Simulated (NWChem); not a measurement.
|  | SMILES | formula | geometry optimised at |
|---|---|---|---|
| A | [Si](Br)Cl | SiBrCl, singlet | B3LYP/6-31G* (spherical d) |
| B | [F][Be][SH] | BeHSF | B3LYP/6-31G* (spherical d) |
| C | [CH3][Ga]([CH3])[Cl] | C2H6ClGa | PBE0/def2-SVP |
| D | F[Se]F | SeF2 | PBE0-D3(BJ)/def2-TZVP |

**Question.** Rank by static isotropic polarisability, lowest first, as NWChem gives it at PBE0/aug-cc-pVDZ. Flexible species stand in one conformer each, which need not be the lowest.

**Answer.** D (27.8 bohr³), B (35.3 bohr³), A (66.4 bohr³), C (68.5 bohr³)
